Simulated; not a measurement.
Task: Numerical settings for neutral actinium, [Rn] 6d1 7s2. Method: Dirac Kohn-Sham, PBEsol, spin-unpolarised, spherical densities, finite nucleus; open shells fill j = l - 1/2 first; Fermi nuclear charge, rms radius 5.6697 fm; computed with a radial shooting solver on a logarithmic mesh with Libxc functionals. The defaults (mesh step 0.008 in ln r, mesh end at 40 bohr or more with all orbitals vanishing there, Anderson mixing 0.5 over 9 steps, residual threshold near 1e-9 with the energy settled to 1e-9 hartree or 1e-11 of itself, here a cap of 76 iterations) give E = -25766.998 hartree and 6d3/2 at -2.431 eV in 15 iterations. Run on one thread of a shared host, so times are rough (Arm Neoverse V1): 0.21 s of CPU time, 0.21 s wall, 15 iterations on 2440 mesh points. One setting is changed at a time: mesh step in ln r 0.03; mesh step in ln r 0.08; mesh step in ln r 0.012; mesh end (bohr) 400; mesh end (bohr) 1; residual threshold 1e-05; residual threshold 0.01; mixing 0.2; linear mixing, mixing 0.05; linear mixing, mixing 0.5; mixing history 3; iteration cap 5. Which runs fail to converge, and which converge to a wrong energy?

Result: Not converged within the cap: mesh step in ln r 0.08; linear mixing, mixing 0.05; iteration cap 5. Settled on a wrong energy, with an occupied level pushed above zero by the early mesh end: mesh end (bohr) 1 (+601 hartree). Apart from these: no run marked as converged misses the energy by more than 1 mhartree.
